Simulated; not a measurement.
Kinetic energies: the exact non-interacting value of the Kohn-Sham orbitals and orbital-free approximations, in hartree. Species: Cr [Ar] 3d5 4s1; Ca+ [Ar] 4s1; Sr2+ [Kr]; Tc [Kr] 4d5 5s2; Pd [Kr] 4d10. Method: non-relativistic Kohn-Sham, r2SCAN, spin-polarised, spherical densities, point nucleus; meta-GGA in the generalised Kohn-Sham scheme; computed with a radial shooting solver on a logarithmic mesh with Libxc functionals. Every spin shell is full or empty, so the densities are truly spherical. Functionals are evaluated on that one density, not self-consistently.

| functional | Cr | Ca+ | Sr2+ | Tc | Pd |
|---|---|---|---|---|---|
| exact | 1043.58 | 676.663 | 3131.15 | 4204.96 | 4938.13 |
| Thomas-Fermi | 973.86 | 629.85 | 2951.2 | 3972.9 | 4670.7 |
| TF + vW | 1531.7 | 1013.7 | 4377.8 | 5811.5 | 6780.8 |
| TF + vW/9 | 1035.8 | 672.50 | 3109.8 | 4177.2 | 4905.2 |
| APBEK | 1044.7 | 678.22 | 3135.8 | 4211.6 | 4945.2 |
| revAPBEK | 1047.7 | 680.35 | 3142.3 | 4219.7 | 4954.4 |
| Perdew 92 | 1036.0 | 672.59 | 3110.1 | 4177.6 | 4905.6 |
| Thakkar | 1039.9 | 675.46 | 3116.6 | 4184.3 | 4912.1 |
| Pearson | 1029.6 | 667.29 | 3099.6 | 4165.3 | 4892.2 |
| LKT | 1313.9 | 866.25 | 3800.7 | 5062.3 | 5917.6 |
| PG1 | 1259.5 | 829.03 | 3659.8 | 4880.5 | 5708.9 |

Run times: 5 timed runs behind this needed 0.11 to 0.19 s of wall time each (median 0.12 s), on one thread (processor not recorded).
